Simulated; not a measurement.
**A rate constant, worked out**

An elementary step of CH6OSSi, closed shell (CH₆OSSi ([CH3][SiH]([OH])[SH]) → CH₄OSi ([CH3][SiH][O]) + H₂S (still joined by a long Si–S bond); Si–S, O–H broken or loosened, S–H formed or tightened). The start structure is the reactant molecule, and the electronic barrier above it is 2.339 eV by CCSD(T) at an estimated basis limit (MP2 extrapolated from triple and quadruple zeta, plus CCSD(T) − MP2 in triple zeta). Program: an electronic-structure code. Basis: def2-TZVPP and def2-QZVPP. Cores are frozen in the correlated methods. Extrapolation: Hartree–Fock as exp(−7.88 √X), correlation as X^−2.97. Harmonic wavenumbers at PBE0-D4/def2-TZVP, in cm⁻¹:

Start: 150, 168, 220, 233, 270, 324, 488, 619, 702, 744, 791, 841, 864, 905, 938, 1279, 1444, 1445, 2211, 2704, 3054, 3139, 3149, 3916.

Saddle: 462i, 136, 146, 220, 261, 303, 430, 494, 637, 683, 758, 795, 909, 1156, 1172, 1269, 1437, 1442, 1976, 2188, 2715, 3046, 3126, 3151.

Work out the transition-state-theory rate constant at 800 K from these numbers alone (harmonic vibrations; rotation, path degeneracy and anharmonicity left out), and the Wigner tunnelling factor. Use 1 cm⁻¹ = 1.2398 × 10⁻⁴ eV and k_B = 8.617 × 10⁻⁵ eV/K.

Zero-point energies, half the sums: start 30598/2 cm⁻¹ = 1.8968 eV; saddle, real modes only, 28450/2 cm⁻¹ = 1.7637 eV.
Barrier with zero-point energy: 2.339 + 1.7637 − 1.8968 = 2.2059 eV.
k_BT = 0.06894 eV, so the barrier is 32.00 k_BT.
Vibrational partition functions from the zero-point level, ln q = −Σ ln(1 − exp(−hν/k_BT)): start 9.807, saddle 9.220.
k = (k_BT/h) exp(ln q‡ − ln q) exp(−E0/k_BT), with log₁₀(k_BT/h in s⁻¹) = 13.22: log₁₀ k = 13.22 + (-0.587 − 32.00)/2.3026 = -0.93, so k ≈ 1 × 10^(-1) s⁻¹.
Wigner factor: 1 + (hν‡/k_BT)²/24 = 1 + (0.83)²/24 = 1.03. A change of 1 kcal/mol (0.043 eV) in the barrier would change k by a factor of 1.9 at this temperature.

The T1 diagnostic stays at or below 0.016.

Labels in which every atom is bracketed show which atoms are joined, not bond orders.

For scale, one of the runs: CCSD(T)/def2-TZVPP, 230 basis functions, launched by `dft run in.yaml --threads 4 --pin off --events-out ev --progress --plain --max-ram 9574MiB`. The run took 69 s on 4 CPU threads of an Arm Neoverse V2 (shared host), with 3.7 GiB of host memory at its peak.
